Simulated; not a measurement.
Ni2+, configuration [Ar] 3d8.

Method: non-relativistic Kohn-Sham, exchange-only LDA, spin-polarised, spherical densities, point nucleus; open shells are filled with parallel spins first; computed with a radial shooting solver on a logarithmic mesh with Libxc functionals.

Energy parts (hartree):
total: -1502.28261
kinetic: 1502.28261
electron-nucleus: -3573.87755
Hartree: 626.74757
exchange: -57.43523

Orbitals (lengths in bohr, moments of r in powers of bohr):
orbital,occ.,eigenvalue (hartree),<r>
1s up,1,-298.4991,0.05492
1s down,1,-298.4987,0.05492
2s up,1,-35.97020,0.2489
2s down,1,-35.92207,0.2487
2p up,3,-31.52000,0.2170
2p down,3,-31.48360,0.2168
3s up,1,-4.65028,0.7515
3s down,1,-4.55920,0.7531
3p up,3,-3.29376,0.7833
3p down,3,-3.20435,0.7860
3d up,5,-1.04040,0.9605
3d down,3,-0.95783,0.9833

The highest occupied level is 3d down at -26.064 eV. Spin moment in Bohr magnetons: 2. Virial ratio -V/T = 2.00000. Summed over all electrons, <r^2> = 16.02 bohr^2, which gives a Langevin (diamagnetic) susceptibility term of -12.7 x 10^-6 cm^3/mol. The density falls to 0.001 e/bohr^3 at r = 2.98 bohr. For comparison, the ionisation energy in NIST's Atomic Spectra Database is 35.19 eV (measured). In exact Kohn-Sham theory the highest level is minus the ionisation energy, but local and semilocal functionals leave it too shallow, through self-interaction and a potential that decays too fast; potentials with the right tail come closer. The electron density at the nucleus is 1.488e+04 e/bohr^3. The spin density at the nucleus is -0.524 e/bohr^3 (1s -0.044, 2s -1.011, 3s 0.531), a Fermi contact field of -27.5 T.

The calculation behind this took 0.09 s on one thread (processor not recorded).
